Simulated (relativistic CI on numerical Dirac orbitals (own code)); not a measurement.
# Sensitivity of the levels of Lv XIV to α and to the nuclear radius

Calculated at this level of theory: Dirac-Coulomb-Breit CI, KLI orbitals optimised for each configuration, derivatives by finite differences, unscaled Slater integrals, QED left out (own radial code, finite nucleus).

CI space (outside the closed core [Xe] 4f14 5d10 5f14 6s2): 6p⁶6d³, 6p⁶6d²7s, 6p⁶6d7s², 6p⁶6d²6f, 6p⁵6d⁴, 6p⁶6d²7p, 6p⁶6d6f², 6p⁶6d7s7p. Levels of other configurations are missing.

With x = (α/α₀)² − 1 an excitation energy changes as ω = ω₀ + qx; K = 2q/ω₀ is the relative enhancement. Terms are leading LS components, so labels can repeat. The field-shift factor is F = δν/δ⟨r²⟩ for the transition from the lowest level.

Lowest level 6p⁶6d³ ⁴F3/2.

```
        Level  ω₀ (cm⁻¹)  q (cm⁻¹)     K  F (GHz/fm²)
 6p⁶6d³ ⁴F5/2      49507     50630  2.05         72.5
 6p⁶6d³ ⁴P3/2      56725     46830  1.65         90.7
 6p⁶6d³ ²G7/2      62499     51630  1.65         82.5
 6p⁶6d³ ⁴P1/2      62811     45850  1.46          107
 6p⁶6d³ ²H9/2      64185     49800  1.55         76.7
 6p⁶6d³ ⁴P5/2      89843     54460  1.21         99.6
 6p⁶6d³ ⁴F7/2     110959     98300  1.77          161
 6p⁶6d³ ⁴F9/2     116998    100900  1.72          159
 6p⁶6d³ ⁴P3/2     120988     96720   1.6          184
 6p⁶6d³ ²P1/2     123181     91350  1.48          237
 6p⁶6d³ ²D5/2     128415     94210  1.47          169
6p⁶6d³ ²H11/2     130110    100200  1.54          160
 6p⁶6d³ ²D5/2     136540     94950  1.39          222
```

At this charge energies of transitions that change n are usually good to better than 1 %, and those within a shell (Δn = 0) to a few per cent. Terms inside the open d or f shell come out 10 to 20 % too wide with unscaled integrals. Levels and lines within the n = 5 or 6 shells can be off by up to 10 % or somewhat more, and those that change n by about 2 %, since core polarisation is missing.
